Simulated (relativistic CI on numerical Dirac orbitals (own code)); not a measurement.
Radial Dirac CI calculation of Ra.

Command:

```sh
python run_levels.py task.json out
```

Input:

```
atom Ra  Z=88  charge=0  electrons=88
nucleus A=226  rms_radius_fm=7.4374
hamiltonian dirac-coulomb  breit=off  qed=on  c_scale=1
orbitals kli  potential=per-configuration
slater_scale 1
correlation none
mixing on
grid step=0.0125 r_max=323.6
scf mixing=0.4 start=green max_iterations=30 tolerance=2e-08 node_fill=0.05
configurations
  [Rn] 7s2
  [Rn] 7s 7p
  [Rn] 6d 7s
  [Rn] 6d2
  [Rn] 7p2
end
```

Output:

```
SCF 1: [Rn] 7s2
 iter      energy (Ha)   residual   last orbital (Ha)
    1    -25007.736586   1.75e+00     -0.15961
    2    -25020.415539   7.61e-01     -0.14866
    3    -25022.004384   3.19e-01     -0.16109
    4    -25022.254694   5.97e-02     -0.16939
    5    -25022.259756   6.25e-03     -0.16601
    6    -25022.261555   2.91e-03     -0.16593
    7    -25022.261332   2.13e-04     -0.16599
    8    -25022.261384   1.16e-04     -0.16599
    9    -25022.261371   1.71e-05     -0.16599
   10    -25022.261369   5.66e-07     -0.16599
   11    -25022.261369   8.69e-08     -0.16599
   12    -25022.261369   6.52e-09     -0.16599
SCF 2: [Rn] 7s 7p
 iter      energy (Ha)   residual   last orbital (Ha)
    1    -25007.698887   1.75e+00     -0.08969
    2    -25020.354594   7.61e-01     -0.08967
    3    -25021.950240   3.16e-01     -0.09672
    4    -25022.197479   5.81e-02     -0.10120
    5    -25022.201841   6.44e-03     -0.09994
    6    -25022.203695   2.79e-03     -0.09994
    7    -25022.203505   1.49e-04     -0.10002
    8    -25022.203546   1.21e-04     -0.10004
    9    -25022.203531   4.93e-06     -0.10004
   10    -25022.203530   3.88e-07     -0.10004
   11    -25022.203530   1.44e-07     -0.10004
   12    -25022.203530   2.33e-08     -0.10004
   13    -25022.203530   1.21e-08     -0.10004
SCF 3: [Rn] 6d 7s
 iter      energy (Ha)   residual   last orbital (Ha)
    1    -25007.667350   1.75e+00     -0.15961
    2    -25020.343419   7.61e-01     -0.15276
    3    -25021.940890   3.21e-01     -0.16858
    4    -25022.188063   7.09e-02     -0.17900
    5    -25022.197089   5.76e-03     -0.17953
    6    -25022.198304   1.64e-03     -0.17959
    7    -25022.198437   1.06e-04     -0.17973
    8    -25022.198474   9.57e-05     -0.17976
    9    -25022.198460   1.05e-05     -0.17976
   10    -25022.198462   1.04e-06     -0.17976
   11    -25022.198462   2.35e-07     -0.17976
   12    -25022.198462   9.26e-09     -0.17976
SCF 4: [Rn] 6d2
 iter      energy (Ha)   residual   last orbital (Ha)
    1    -25007.583703   1.75e+00     -0.07267
    2    -25020.259125   7.60e-01     -0.07456
    3    -25021.864199   3.23e-01     -0.09683
    4    -25022.100967   9.58e-02     -0.09978
    5    -25022.120125   6.21e-03     -0.09581
    6    -25022.121188   1.47e-03     -0.09550
    7    -25022.121250   1.48e-04     -0.09581
    8    -25022.121292   1.68e-05     -0.09574
    9    -25022.121292   5.50e-06     -0.09575
   10    -25022.121292   4.42e-07     -0.09574
   11    -25022.121293   1.74e-07     -0.09574
   12    -25022.121293   1.11e-08     -0.09574
SCF 5: [Rn] 7p2
 iter      energy (Ha)   residual   last orbital (Ha)
    1    -25007.620949   1.74e+00     -0.08969
    2    -25020.258191   7.61e-01     -0.09408
    3    -25021.860027   3.13e-01     -0.10374
    4    -25022.103946   5.71e-02     -0.10958
    5    -25022.107843   6.67e-03     -0.10812
    6    -25022.109712   2.50e-03     -0.10808
    7    -25022.109588   1.67e-04     -0.10815
    8    -25022.109623   7.85e-05     -0.10815
    9    -25022.109616   1.04e-05     -0.10815
   10    -25022.109615   1.90e-07     -0.10815
   11    -25022.109615   1.87e-07     -0.10815
   12    -25022.109615   7.41e-09     -0.10815
orbital energies (Ha): 5p1/2 -6.8834  5p3/2 -5.4654  5d3/2 -2.6445  5d5/2 -2.4445  6s -1.2902  6p1/2 -0.7815  6p3/2 -0.5801  7s -0.1660
configuration averages (Ha): Dirac-Coulomb, Breit, QED
  7s2                         -25022.261369    0.000000   22.159382
  7s 7p                       -25022.203530    0.000000   22.159161
  7s 6d                       -25022.198462    0.000000   22.159040
  6d2                         -25022.121293    0.000000   22.158697
  7p2                         -25022.109615    0.000000   22.158872
levels: no., configuration, term, J, E (cm-1), weight
   1 7s2                    1S   0                0.0  0.94
   2 7s 7p                  3P*  0            10988.1  1.00
   3 7s 7p                  3P*  1            12172.0  1.00
   4 7s 7p                  3P*  2            14457.7  1.00
   5 7s 6d                  3D   1            15289.0  1.00
   6 7s 6d                  3D   2            15420.6  1.00
   7 7s 6d                  3D   3            15638.0  1.00
   8 7s 6d                  1D   2            18056.4  0.83
   9 7s 7p                  1P*  1            24982.7  1.00
  10 7p2                    3P   0            28220.8  0.57
  11 7p2                    3P   1            29595.4  0.58
  12 7p2                    3P   2            30391.8  0.32
  13 6d2                    3F   2            31502.4  0.99
  14 6d2                    3F   3            31642.4  1.00
lowest total energy -25000.118311 Ha
end: converged
```

Against the reference input this run has: iteration limit 30, nuclear radius 7.4374 fm, Breit term off. The reference run ends at -24973.673572 Ha with Breit and QED terms. With a changed speed of light or nuclear radius the levels are not those of the real ion, and the QED model is not rescaled.

With so few configurations and no correlation, terms lie too far apart (by 10 to 50 % or more near neutrality), their order can be wrong, and levels of other configurations are missing.

Run time about 0.97 s of CPU on one thread of Neoverse-N1 (shared host).
